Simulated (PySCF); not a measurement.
NICS in rings of unrelated molecules.

NICS is the negative of the GIAO shielding at a point without a nucleus: at the ring centre (0) and 1 Å above and below it (1); zz is the component along the ring normal. Level: GIAO PBE0/pcSseg-1 (PySCF, non-relativistic, gas phase) on the GFN2-xTB geometries, one conformer each. Atom numbers follow the mapped SMILES.

Question: Order these rings by mean NICS(1)zz, lowest (most negative) first (ppm).
A. ring P2–C6–C7–C8–C10 in `[CH2:1]=[P@:2]1([C:3]#[C:4][CH3:5])[CH2:6][CH:7]=[C:8]([F:9])[CH2:10]1`
B. ring N4–C5–C6–N7–N8 in `[CH3:1][SiH:2]([CH3:3])[n:4]1[cH:5][cH:6][n:7][n:8]1`
C. ring C2–O3–C4–C5 in `[O:1]=[C:2]1[O:3][CH2:4][C@@H:5]1[CH2:6][Cl:7]`
D. ring C4–C5–C6–C7–C9–C10 in `[CH3:1][P:2]([CH3:3])[c:4]1[cH:5][cH:6][c:7]([F:8])[cH:9][cH:10]1`
E. ring C4–S5–C6 in `[CH3:1][CH2:2][SiH2:3][C@@H:4]1[S:5][C@@H:6]1[F:7]`
F. ring C2–O3–C4–C8–C9 in `[CH3:1][c:2]1[o:3][c:4]([C:5](=[O:6])[Cl:7])[cH:8][c:9]1[SiH3:10]`
G. ring C3–C4–C5–C6–C7–C8–C10 in `[CH3:1][O:2][c+:3]1[cH:4][cH:5][cH:6][cH:7][c:8]([CH3:9])[cH:10]1` (charge +1)

Answer: B (-35.2), D (-27.2), F (-22.9), E (-21.7), G (-18.9), A (-2.6), C (-0.9).

```csv
SMILES,ring,NICS(0),NICS(1),NICS(1)zz,HOMA,rms pucker (Å),ring atoms with four or more neighbours
C[SiH](C)n1ccnn1,5-membered ring with 3 N; formal bonds all aromatic,-13.1,-13.7,-35.2,0.92,0.00,0
CP(C)c1ccc(F)cc1,6-membered carbocycle; formal bonds all aromatic,-9.8,-11.4,-27.2,0.99,0.00,0
Cc1oc(C(=O)Cl)cc1[SiH3],5-membered ring with O; formal bonds all aromatic,-9.8,-10.0,-22.9,0.56,0.00,0
CC[SiH2][C@@H]1S[C@@H]1F,3-membered ring with S; formal bonds all single,-45.3,-8.3,-21.7,–,0.00,2
CO[c+]1ccccc(C)c1,7-membered carbocycle; formal bonds all aromatic,-4.4,-8.0,-18.9,0.88,0.00,0
C=[P@]1(C#CC)CC=C(F)C1,"5-membered ring with P; formal bonds 1 double, 4 single",-5.5,-3.8,-2.6,–,0.15,3
O=C1OC[C@@H]1CCl,4-membered ring with O; formal bonds all single,-2.8,-1.8,-0.9,–,0.00,2
```

NICS(0) gives another order. The isotropic NICS(1) gives the same order. Over the 4 rings with a HOMA value its correlation coefficient with NICS(1)zz is -0.36. HOMA uses Krygowski's 1993 parameters; it is left out where a ring has a four-coordinate atom, a triple bond, no multiple bond or a kind of bond without parameters. NICS(1) and NICS(1)zz are means over the two faces.

Time and hardware: 7 timed runs behind this (PBE0/pcSseg-1 NMR shielding; inputs of 12 to 21 atoms) took 20 s to 3.2 min of wall time each (median 44 s), on one thread of Arm Neoverse V1 or Arm Neoverse V2 (where recorded). Some hosts were shared with other jobs.
